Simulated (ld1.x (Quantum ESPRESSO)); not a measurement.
# Pseudopotential generation for F: PAW, PBEsol, non-relativistic.

Input for ld1.x (Quantum ESPRESSO) 7.5:

```
&input
   title='F', zed=9., rel=0, dft='PBESOL', iswitch=3,
   config='[He] 2s1.75 2p5.25 3d-2',
   nld=3, rlderiv=1.75, eminld=-4.0, emaxld=5.0, deld=0.02
 /
 &inputp
   pseudotype=3, lpaw=.true., tm=.true., lloc=-1, rcloc=0.75,
   nlcc=.true., new_core_ps=.true., rcore=0.50,
   which_augfun='BESSEL', rmatch_augfun=0.45,
   file_pseudopw='F.UPF', file_wfcaegen='ae.wfc', file_wfcncgen='nc.wfc', file_beta='beta', file_chi='chi', file_wfcusgen='us.wfc'
 /
6
2S  1  0   1.75   0.00  0.45  0.55  0.0
2S  1  0   0.00  -1.65  0.45  0.55  0.0
2P  2  1   5.25   0.00  1.45  1.60  0.0
2P  2  1   0.00   1.10  1.45  1.60  0.0
3D  3  2  -2.00   0.15  1.20  1.45  0.0
3D  3  2  -2.00   2.60  1.20  1.45  0.0
 &test
   configts(1)='2s1.75 2p5.25'
 /
```

Command:

```bash
ld1.x < F.in > F.out
```

The program printed (shortened: banner, matrices, multipoles, cross overlaps and the repeated all-electron block are left out):

```
Program LD1 v.7.5
     --------------------------- All-electron run ----------------------------

     F

     atomic number is  9.00
     dft =PBESOL   lsd =0 sic =0 latt =0  beta=0.20 tr2=1.0E-14
     Exchange-correlation= PBESOL
                           (   1   4  10   8   0   0   0)
     mesh =1105 r(mesh) =  99.76081 a.u. xmin = -7.00 dx = 0.01250
     1 Ry =  13.60569312 eV

     n l     nl                  e(Ry)          e(Ha)          e(eV)
     1 0     1S 1( 2.00)       -48.5521       -24.2760      -660.5849
     2 0     2S 1( 1.75)        -2.1876        -1.0938       -29.7633
     2 1     2P 1( 5.25)        -0.8210        -0.4105       -11.1701

     final scf error:  3.3E-15 reached in  27 iterations

     Etot =    -198.368859 Ry,     -99.184429 Ha,   -2698.945819 eV

     Ekin =     197.782514 Ry,      98.891257 Ha,    2690.968195 eV
     Encl =    -475.460682 Ry,    -237.730341 Ha,   -6468.972137 eV
     Eh   =      99.057298 Ry,      49.528649 Ha,    1347.743201 eV
     Exc  =     -19.747989 Ry,      -9.873995 Ha,    -268.685079 eV

     normalization and overlap integrals

     s(1S/1S) =  1.000000  <r> =   0.1769  <r2> =    0.0422  r(max) =   0.1154
     s(2S/2S) =  1.000000  <r> =   1.0071  <r2> =    1.2368  r(max) =   0.7713
     s(2P/2P) =  1.000000  <r> =   1.1036  <r2> =    1.6303  r(max) =   0.7066

     ------------------------ End of All-electron run ------------------------

     --------------------- Generating PAW atomic setup --------------------

      Generating local potential from pseudized AE potential:
      Matching radius rcloc =   0.7500

      Local pseudo, rcloc= 0.743 Estimated cut-off energy=    43.95 Ry

      Computing core charge for nlcc:

       r > 0.50 : true rho core
      Core charge pseudized with two Bessel functions
      Integrated core pseudo-charge :   0.46
      Wfc-us  2S rcutus= 0.550  Estimated cut-off energy=   135.00 Ry
      Wfc-us  2S rcutus= 0.550  Estimated cut-off energy=   135.64 Ry
      Wfc-us  2P rcutus= 1.612  Estimated cut-off energy=    30.79 Ry
      Wfc-us  2P rcutus= 1.612  Estimated cut-off energy=    58.57 Ry
      Wfc-us  3D rcutus= 1.459  Estimated cut-off energy=    47.60 Ry
      Wfc-us  3D rcutus= 1.459  Estimated cut-off energy=    50.06 Ry

     Required augmentation: BESSEL   radius:    0.450000
     Suggested rho cutoff for augmentation: 489.04 Ry

     Estimated PAW energy =  -58.083591 Ryd

     ------------------- End of pseudopotential generation -------------------

     Computing logarithmic derivative in   1.74900
     Computing logarithmic derivative in   1.74900
     Computing the partial wave expansion
     R is outside the sphere for l=    0 j= 0.00
     R is outside the sphere for l=    0 j= 0.00
     R is outside the sphere for l=    1 j= 0.00
     R is outside the sphere for l=    1 j= 0.00
     R is outside the sphere for l=    2 j= 0.00
     R is outside the sphere for l=    2 j= 0.00

     ---------------------- Testing the pseudopotential ----------------------

     F

     atomic number is  9.00   valence charge is  7.00
     dft = SLA  PW   PSX  PSC   lsd =0 sic =0 latt =0  beta=0.20 tr2=1.0E-14
     mesh =1105 r(mesh) =  99.76081 xmin = -7.00 dx = 0.01250

     n l     nl             e AE (Ry)        e PS (Ry)    De AE-PS (Ry)
     1 0     2S   1( 1.75)       -2.18756       -2.18756        0.00000
     2 1     2P   1( 5.25)       -0.82099       -0.82099       -0.00000

     eps = 5.4E-15  iter =  7

     Etot =    -198.368859 Ry,     -99.184429 Ha,   -2698.945819 eV
     Etotps =   -58.083578 Ry,     -29.041789 Ha,    -790.267331 eV

     Ekin =      49.852359 Ry,      24.926180 Ha,     678.275903 eV
     Encl =    -130.518213 Ry,     -65.259107 Ha,   -1775.790757 eV
     Ehrt =      42.330265 Ry,      21.165132 Ha,     575.932595 eV
     Ecxc =     -19.747989 Ry,      -9.873994 Ha,    -268.685072 eV
     (Ecc =      -0.900878 Ry,      -0.450439 Ha,     -12.257070 eV)

     ---------------------- End of pseudopotential test ----------------------
```

Note: ghost state, extra bound levels that the all-electron valence spectrum of the same l lacks: s at -221.9 eV (p not tested). A true bound ghost makes a file unfit for plane-wave use. Its overlap operator is not positive definite in a basis up to 400 Ry (lowest eigenvalue p -0.04), so the file is unfit for use: the generalised eigenproblem breaks down once the basis is large enough, and its test numbers describe a broken file.

Generation and configuration tests took about 2.2 s on one core of a shared server CPU.

Transferability test of the new file with ld1.x, input:

```
&input
   title='F', zed=9., rel=0, dft='PBESOL', iswitch=2,
   config='[He] 2s1.75 2p5.25 3d-2'
 /
 &test
   file_pseudo='F.UPF', nconf=8,
   configts(1)='2s1.75 2p5.25',
   configts(2)='2s2 2p5',
   configts(3)='2s2 2p4',
   configts(4)='2s2 2p3',
   configts(5)='2s2 2p4.5',
   configts(6)='2s1 2p6',
   configts(7)='2s2 2p2',
   configts(8)='2s2 2p5.3'
 /
```

```bash
ld1.x < F.test.in > F.test.out
```

Pseudopotential blocks of its output, shortened (energy terms left out):

```
     ---------------------- Testing the pseudopotential ----------------------

     n l     nl             e AE (Ry)        e PS (Ry)    De AE-PS (Ry)
     1 0     2S   1( 1.75)       -2.18756       -2.18756        0.00000
     2 1     2P   1( 5.25)       -0.82099       -0.82099       -0.00000

     eps = 1.0E-14  iter =  6

     Etot =    -198.368859 Ry,     -99.184429 Ha,   -2698.945820 eV
     Etotps =   -58.083578 Ry,     -29.041789 Ha,    -790.267333 eV

     ---------------------- End of pseudopotential test ----------------------

          ---------------------- Testing the pseudopotential ----------------------

     n l     nl             e AE (Ry)        e PS (Ry)    De AE-PS (Ry)
     1 0     2S   1( 2.00)       -2.17858       -2.18074        0.00216
     2 1     2P   1( 5.00)       -0.81300       -0.82388        0.01088  !

     eps = 6.2E-15  iter = 25

     Etot =    -198.710382 Ry,     -99.355191 Ha,   -2703.592472 eV
     Etotps =   -58.423941 Ry,     -29.211971 Ha,    -794.898215 eV
     dEtot_ae =      -0.341523 Ry
     dEtot_ps =      -0.340364 Ry,   Delta E=      -0.001159 Ry

     ---------------------- End of pseudopotential test ----------------------
```

The test run then stopped with an error in new_paw_hamiltonian: “negative rho”.
